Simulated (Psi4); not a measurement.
C2Cl2O2Pt, singlet, at a GFN2-xTB geometry (such geometries of metal compounds can be far from the true shape) (core potentials on Pt).

The Psi4 input:
```
memory 2 GB

molecule mol {
0 1
  Pt    0.000000    0.000000   -0.000000
  Cl    2.122640   -0.925536    0.001587
  Cl   -2.122640    0.925536   -0.001587
  O     1.140191    2.793476    0.029027
  C     0.726436    1.746043    0.018205
  O    -1.140191   -2.793476   -0.029027
  C    -0.726436   -1.746043   -0.018205
}

set basis def2-svp
set reference rhf

energy('scf')
print_variables()
```

What is the computed nuclear repulsion energy (HF/def2-SVP run with Psi4)?

497.8513 Eh

Predict the number of basis functions from HF/def2-SVP.

124

Estimate the total energy that HF/def2-SVP returns for this input.

-1262.5038 Eh

Give the dipole moment at the level HF/def2-SVP.

0.00 D
